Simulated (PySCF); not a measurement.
# Calculated NMR data

Theoretical values (PySCF 2.14): σ from GIAO-PBE0/pcSseg-1, J: B3LYP/pcJ-1 (spin–dipole term left out of most H,H and C,H couplings), GFN2-xTB geometry. Relativity neglected, one conformer, isolated molecule, equivalent nuclei averaged.

Shifts are taken against calculated references (same method and geometry level): TMS for ¹H and ¹³C. Multiplet labels drop J under 1 Hz and among equivalent protons, and merge close values. Unscaled 3J(H,H) run several per cent high. Splittings of carbon signals by F and P are missing where no couplings were computed. Where no couplings were computed, multiplicities follow the n + 1 count of equivalent neighbours, and m marks all less simple cases (inequivalent or close neighbours, rings, F or P nearby). Shifts are as computed. Against solution values, carbons near 30 ppm lie about +3 ppm off and those near 130 ppm about +5 ppm. Of 1211 compounds with measured shifts, 218 miss one by over three times the rms of a fit or turn the order of signals round; such compounds aren't used in these exercises. OH and NH positions are gas-phase values without hydrogen bonding to other molecules.

Compound 1 (C4H4O2). ¹H NMR (400 MHz, computed): δ 5.41 (s, 4H). ¹³C{¹H} NMR (computed): δ 134.5 (CH). Structure: 1,4-dioxin (SMILES C1=COC=CO1).

Compound 2 (C5H5NO). ¹H NMR (400 MHz, computed): δ 8.51 (m, 1H), 8.36 (m, 1H), 7.45 (m, 1H), 7.39 (m, 1H), 4.29 (br s, 1H). ¹³C{¹H} NMR (computed): δ 159.3, 147.5, 140.5, 129.1, 126.7. Structure: SMILES Oc1cccnc1.

Compound 3 (C6H7OPSi). ¹H NMR (400 MHz, computed): δ 10.24 (m, 1H), 9.76 (m, 1H), 9.56 (m, 1H), 8.84 (m, 1H), 4.72 (s, 3H). ¹³C{¹H} NMR (computed): δ 198.4 (CH), 179.6 (CH), 172.3 (CH), 144.2 (C), 140.8 (CH), 140.1 (C). Structure: `C1=PC=C(C=O)C=C1[SiH3]`.

Wall times: PBE0/pcSseg-1 NMR shielding (3 runs, 10 to 16 atoms), 7.9 s to 2.1 min each; B3LYP/pcJ-1 indirect spin-spin coupling (2 runs, 10 to 12 atoms), 12 to 37 s each. They ran on one thread (processor not recorded). The times give a sense of scale, and aren't a controlled comparison.
